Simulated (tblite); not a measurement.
C5H6F2NO (charge +1).
Bonds: F1–C2, C2–F3, C2–C4, C4–N5, N5–C6 (aromatic), C6–C7 (aromatic), C7–O8 (aromatic), O8–C9 (aromatic), N5–C9 (aromatic). Hydrogens: H10 on C2; H11, H12 on C4; H13 on C6; H14 on C7; H15 on C9.
Bond orders are those of one Lewis drawing.

Computed with GFN2-xTB (tblite), gas phase: L-BFGS steps from a force-field or distance-geometry start until the largest atomic force falls under 0.01 eV/Å.

Step 9: E = -810.5276 eV
```
atom  x, y, z in Å  |  force x, y, z in eV/Å
F1     -1.8626    0.6542    1.2558    0.045   0.015   0.002
C2     -2.0267    0.0770    0.0532    0.004  -0.001  -0.019
F3     -1.9703    1.0560   -0.8706    0.073   0.011   0.003
C4     -0.8783   -0.9219   -0.1999    0.039   0.007  -0.012
N5      0.3962   -0.2445   -0.1424   -0.026  -0.007   0.048
C6      1.1709   -0.0634    0.9752   -0.023  -0.017   0.011
C7      2.2546    0.6439    0.5622    0.004   0.019   0.025
O8      2.1261    0.8888   -0.7493    0.011   0.019   0.020
C9      1.0135    0.3597   -1.1471   -0.009  -0.007   0.005
H10    -3.0154   -0.3993    0.0092   -0.039  -0.008   0.020
H11    -0.9144   -1.7013    0.5654    0.003   0.010  -0.033
H12    -1.0075   -1.3547   -1.1941   -0.050  -0.052   0.016
H13     0.9001   -0.4215    1.9502   -0.004  -0.016  -0.062
H14     3.1270    0.9982    1.0784   -0.006   0.032   0.003
H15     0.6823    0.4368   -2.1682   -0.021  -0.006  -0.028
```

Step 10: E = -810.5282 eV
```
atom  x, y, z in Å  |  force x, y, z in eV/Å
F1     -1.8599    0.6555    1.2565    0.027   0.006  -0.022
C2     -2.0267    0.0785    0.0537    0.030  -0.026  -0.026
F3     -1.9658    1.0569   -0.8712    0.046  -0.005   0.025
C4     -0.8779   -0.9216   -0.2000    0.021  -0.012  -0.008
N5      0.3961   -0.2445   -0.1425   -0.011  -0.004   0.017
C6      1.1709   -0.0640    0.9753   -0.036  -0.008  -0.015
C7      2.2537    0.6450    0.5625   -0.018   0.008   0.010
O8      2.1248    0.8904   -0.7490    0.009   0.009   0.011
C9      1.0129    0.3595   -1.1482   -0.006  -0.002   0.051
H10    -3.0155   -0.4004    0.0096   -0.008   0.034   0.021
H11    -0.9127   -1.7012    0.5655   -0.005   0.015  -0.035
H12    -1.0078   -1.3559   -1.1939   -0.048  -0.040   0.029
H13     0.8983   -0.4236    1.9488    0.001  -0.016  -0.047
H14     3.1251    0.9984    1.0802    0.009   0.042   0.003
H15     0.6801    0.4352   -2.1693   -0.009  -0.001  -0.014
```

Task: Estimate the geometry and energy of step 11. (The exact step hangs on the optimiser's Hessian estimate; all steps are aligned on step 10, rigid shifts and turns removed.)

Result: E = -810.5288 eV, largest force 0.070 eV/Å
```
atom  x, y, z in Å  |  force x, y, z in eV/Å
F1     -1.8572    0.6566    1.2566    0.013  -0.005  -0.037
C2     -2.0263    0.0792    0.0537    0.044  -0.036  -0.019
F3     -1.9612    1.0575   -0.8712    0.023  -0.014   0.032
C4     -0.8774   -0.9216   -0.2002   -0.001  -0.020  -0.007
N5      0.3960   -0.2443   -0.1425   -0.021  -0.021  -0.001
C6      1.1706   -0.0645    0.9750   -0.039  -0.003  -0.015
C7      2.2526    0.6460    0.5631   -0.007   0.011   0.007
O8      2.1237    0.8916   -0.7485    0.003   0.003   0.003
C9      1.0123    0.3593   -1.1482   -0.003   0.020   0.010
H10    -3.0158   -0.4007    0.0103    0.021   0.065   0.017
H11    -0.9115   -1.7009    0.5650   -0.009   0.006  -0.020
H12    -1.0091   -1.3578   -1.1932   -0.039  -0.028   0.029
H13     0.8969   -0.4256    1.9469    0.002  -0.019  -0.024
H14     3.1237    0.9994    1.0816    0.003   0.042  -0.004
H15     0.6782    0.4339   -2.1704    0.010   0.001   0.029
```

The energy changes by -0.0005 eV. The first-order estimate −F·Δx gives -0.0007 eV and the mean of the old and new forces, exact on a quadratic surface, -0.0005 eV. The step makes an angle of 56° with the force vector and moves no atom by more than 0.005 Å.

What follows is the cost of the whole relaxation. Time: 0.16 s of wall time. Hardware: an Arm Neoverse V2 with one thread, shared host with 32 logical CPUs at a one-minute load of 17.
